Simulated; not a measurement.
Results of a calculation; reference values are marked as such.
Ionisation ladder of hafnium, from Hf62+ to Hf68+. Each ion is in the ground configuration listed by NIST, and IE = E(next ion) - E(this ion). Code: a radial shooting solver on a logarithmic mesh with Libxc functionals. Model: Dirac Kohn-Sham, PBE, spin-unpolarised, spherical densities, point nucleus; open shells fill j = l - 1/2 first.

[
 {"species": "Hf62+", "configuration": "[Ne]", "IE, Delta-SCF (eV)": "14708.1", "-e(HOMO) (eV)": "14546.2", "HOMO": "2p3/2", "IE, NIST (eV)": "14678", "kind": "theory", "error (eV)": "+30.1"},
 {"species": "Hf63+", "configuration": "[He] 2s2 2p5", "IE, Delta-SCF (eV)": "15033.2", "-e(HOMO) (eV)": "14870.3", "HOMO": "2p3/2", "IE, NIST (eV)": "14999", "kind": "theory", "error (eV)": "+34.2"},
 {"species": "Hf64+", "configuration": "[He] 2s2 2p4", "IE, Delta-SCF (eV)": "15360.0", "-e(HOMO) (eV)": "15196.3", "HOMO": "2p3/2", "IE, NIST (eV)": "15351", "kind": "theory", "error (eV)": "+9.0"},
 {"species": "Hf65+", "configuration": "[He] 2s2 2p3", "IE, Delta-SCF (eV)": "15687.9", "-e(HOMO) (eV)": "15523.8", "HOMO": "2p3/2", "IE, NIST (eV)": "15680", "kind": "theory", "error (eV)": "+7.9"},
 {"species": "Hf66+", "configuration": "[He] 2s2 2p2", "IE, Delta-SCF (eV)": "17340.9", "-e(HOMO) (eV)": "17157.5", "HOMO": "2p1/2", "IE, NIST (eV)": "17280", "kind": "theory", "error (eV)": "+60.9"},
 {"species": "Hf67+", "configuration": "[He] 2s2 2p1", "IE, Delta-SCF (eV)": "17707.7", "-e(HOMO) (eV)": "17524.4", "HOMO": "2p1/2", "IE, NIST (eV)": "17680", "kind": "theory", "error (eV)": "+27.7"},
 {"species": "Hf68+", "configuration": "[He] 2s2", "IE, Delta-SCF (eV)": "18243.8", "-e(HOMO) (eV)": "18097.8", "HOMO": "2s1/2", "IE, NIST (eV)": "18180", "kind": "theory", "error (eV)": "+63.8"}
]

Reference values: NIST Atomic Spectra Database (exp. = measured, semi-emp. = semi-empirical, theory = theoretical value adopted there). The ionisation energy per charge of the ion left behind rises most, in proportion, at Hf66+ ([He] 2s2 2p2), from 237.70 to 258.82 eV. Spin polarisation and multiplet splitting are left out, so open shells lie too high by an amount that depends on their filling. Nuclear size, the Breit interaction and QED, all absent here, shift the 1s and 2s values of heavy ions.

Beside tabulated values, note that spin-unpolarised runs miss the spin-polarisation part of the exchange energy of open shells.

Run times: 8 timed runs behind this took 0.03 to 4.9 s of wall time each (median 0.06 s), on one thread (processor not recorded).
